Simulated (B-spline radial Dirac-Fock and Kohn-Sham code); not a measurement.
**Electron momentum distribution of Es⁸⁵⁺: Compton profiles**

System: the Es⁸⁵⁺ ion, configuration [Ne] 3s2 3p2.

Calculated with a radial atomic solver, using the impulse approximation on Dirac-Fock orbitals of the configuration average with a finite nucleus. pz is in atomic units of momentum; subshell profiles are per electron, for a selection of subshells; open shells are spread over both j values by their weights.

```
  pz  J total  J 2p1/2  J 2p3/2   J 3p3/2
   0   0.2914   0.0112   0.0137    0.0308
0.73   0.2907   0.0112   0.0137    0.0308
   1   0.2902   0.0112   0.0137    0.0308
 1.4   0.2891   0.0112   0.0137    0.0308
   2   0.2867   0.0112   0.0137    0.0308
 2.8   0.2823   0.0112   0.0137    0.0307
 3.9   0.2743   0.0112   0.0137    0.0305
 5.4   0.2601   0.0112   0.0137    0.0299
 7.5   0.2361   0.0111   0.0137    0.0279
  10   0.2054   0.0111   0.0135    0.0238
  15   0.1526   0.0107   0.0128    0.0129
  20   0.1180   0.0101   0.0116   0.00516
  28  0.08285  0.00841  0.00873   0.00180
  39  0.04927  0.00571  0.00495   0.00161
  55  0.02346  0.00279  0.00182  0.000789
```

J(0) = 0.2914. The 3s1/2 subshell gives the largest part, 32 %.

Mean momentum ⟨p⟩ by subshell (a.u.): 1s1/2 129, 2s1/2 46.5, 2p1/2 59.6, 2p3/2 45.7, 3s1/2 24.7, 3p1/2 29.1, 3p3/2 25.0.
